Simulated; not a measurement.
In(F)(Cl)2(SH2) (Cl₂FH₂InS), SMILES S.[F][In]([Cl])[Cl] (of its parts, which are bonded in the computed structure), neutral, multiplicity 1.

Coordinates come from a B3LYP-D3(BJ)/def2-SVP optimisation. The structure was generated by enumeration; whether it is a known compound was not checked. The def2 effective core potentials stand for the cores of In; spin–orbit coupling is left out.

Two levels are set side by side: PBE/def2-SVPD and CAM-B3LYP/def2-SVPD. Energy differences of separate SCF runs at the same geometry. Differences are taken from unrounded values.

| quantity | PBE |
|---|---|
| vertical singlet–triplet gap (eV) | 4.34 |

**Question.** These are the PBE values. What does CAM-B3LYP give? (An estimate is asked for; the answer gives what the named calculation found.)

**Answer.** 
```csv
quantity,CAM-B3LYP,PBE minus CAM-B3LYP
vertical singlet–triplet gap (eV),5.23,-0.88
```
